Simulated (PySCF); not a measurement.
C8H7F.
Geometry (GFN2-xTB, Å), atoms numbered from 1 in this order:
```xyz
16
C8H7F angstrom
C      2.5505    1.2118   -0.0128
C      2.0624    0.0013   -0.2791
C      0.6831   -0.3703   -0.1942
C      0.0223   -1.5445   -0.4271
C     -1.2810   -0.9717   -0.0949
C     -2.5341   -1.3963   -0.0441
C     -0.5814    0.3212    0.1661
C     -1.0365    1.4990    0.5519
F     -0.2614    2.5836    0.7460
H      1.9212    2.0263    0.2967
H      3.6026    1.4228   -0.0976
H      2.7241   -0.7995   -0.5891
H      0.3278   -2.5258   -0.7365
H     -2.7881   -2.4135   -0.2893
H     -3.3416   -0.7454    0.2422
H     -2.0773    1.7100    0.7504
```

Vertical excitations from PySCF (density fitting, frozen core in the response, grid level 2 and gas phase unless stated; continuum runs use non-equilibrium linear response for the excitations) on a GFN2-xTB geometry. Reference run:

```
                              settings    S1, eV (f)    S2, eV (f)    S3, eV (f)    S4, eV (f)    S5, eV (f)    S6, eV (f)  T1, eV (Tamm–Dancoff)  mean α (au)
PBE0/def2-SVPD, full TDDFT, 6 singlets  4.24 (0.124)  4.57 (0.273)  5.29 (0.380)  6.13 (0.037)  6.28 (0.013)  6.29 (0.427)                   2.43        107.1
```

**Question.** What do these settings give: (1) KT2/def2-SVPD, full TDDFT, 6 singlets; (2) PBE0/def2-SVPD, TDA, 25 singlets?

**Answer.** 
```json
{"settings": "KT2/def2-SVPD, full TDDFT, 6 singlets", "S1, eV (f)": "3.64 (0.017)", "S2, eV (f)": "4.15 (0.241)", "S3, eV (f)": "4.77 (0.341)", "S4, eV (f)": "5.44 (0.090)", "S5, eV (f)": "5.78 (0.011)", "S6, eV (f)": "5.91 (0.332)", "T1, eV (Tamm–Dancoff)": "2.42", "mean α (au)": "111.8"}
{"settings": "PBE0/def2-SVPD, TDA, 25 singlets", "S1, eV (f)": "4.34 (0.043)", "S2, eV (f)": "4.78 (0.367)", "S3, eV (f)": "5.51 (0.666)", "S4, eV (f)": "6.18 (0.103)", "S5, eV (f)": "6.28 (0.014)", "S6, eV (f)": "6.64 (0.004)", "T1, eV (Tamm–Dancoff)": "2.43", "mean α (au)": "107.1"}
```

(1) S1 moves by -0.60 eV (KT2 has no exact exchange, PBE0 25 % exact exchange). (2) S1 moves by +0.10 eV; the lowest Tamm–Dancoff root can't lie below the lowest full-response root of a stable reference. States are counted by energy in each run and needn't keep their character from row to row.

KT2 was designed for NMR shieldings or shifts; total energies of different functionals aren't comparable.

**Question.** Give the leading configurations of S1 (H = HOMO, L = LUMO) and the HOMO–LUMO gap of each run.

**Answer.** 
| settings | S1 configurations (weight) | S1 (eV) | orbital gap (eV) | S1 − gap (eV) |
| --- | --- | --- | --- | --- |
| PBE0/def2-SVPD, full TDDFT, 6 singlets | H→L 0.50, H−1→L 0.44 | 4.24 | 4.74 | -0.50 |
| KT2/def2-SVPD, full TDDFT, 6 singlets | H−1→L 0.67, H→L 0.25 | 3.64 | 3.04 | +0.60 |
| PBE0/def2-SVPD, TDA, 25 singlets | H−1→L 0.66, H→L 0.21, H→L+1 0.10 | 4.34 | 4.74 | -0.40 |

One conformer stands for the species.

Run times: 3 timed runs behind this (inputs of 16 atoms) needed 33 to 58 s of wall time each, on one thread of Arm Neoverse V1 or Intel Xeon 6975P-C. For example: TDDFT PBE0/def2-SVPD, 33 s; TDDFT KT2/def2-SVPD, 58 s. Each time covers all that its run computed. The hosts were shared with other jobs, which can slow a run.
